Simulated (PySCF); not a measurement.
Constitutional and geometric isomers with formula C2H4BN. All species are isolated molecules in the gas phase. One relaxed conformer stands for each flexible species; it need not be the lowest. Strings in code marks are SMILES. All members: neutral, multiplicity 1. Level: CAM-B3LYP-D3(BJ)/def2-TZVP (PySCF), beside PBE-D3(BJ)/def2-TZVP // CAM-B3LYP-D3(BJ)/def2-TZVP (PySCF) at the same geometries.  Orbital energies are measured against the vacuum level.

| species | LUMO, PBE (eV) | LUMO, CAM-B3LYP-D3(BJ) (eV) |
|---|---|---|
| `CB=C=N` | -3.74 | -1.55 |
| `CBC#N` | -3.64 | withheld |
| `[H]/N=C\C=B` (B–C–C–N torsion 180°) | -3.13 | -1.04 |
| `[H]/B=C/N=C` (B–C–N–C torsion 180°) | -2.97 | -0.72 |
| `[H]/N=C\B=C` (C–B–C–N torsion 3°) | -2.53 | -0.44 |
| `BN=C=C` (H–B–N–C torsion 158°) | -2.10 | -0.17 |
| `BC#CN` | -2.04 | -0.11 |

Task: Fit y = a + b·x, y being the LUMO at the first level, to the 6 complete rows by least squares, with x = the PBE value in eV. Give a, b and the rms residual, and predict the withheld value.

Result: Means of the 6 rows: x̄ = -2.7517, ȳ = -0.67167 eV. Σ(x − x̄)² = 2.1479 and Σ(x − x̄)(y − ȳ) = 1.796, so b = 0.836 and a = ȳ − b·x̄ = 1.629 eV. The rms residual is 0.069 eV. At x = -3.64 the line gives -1.41 eV. The run for `CBC#N` gave -1.53 eV, so the line is off by 0.12 eV, within twice the rms residual.

Codes: PySCF.
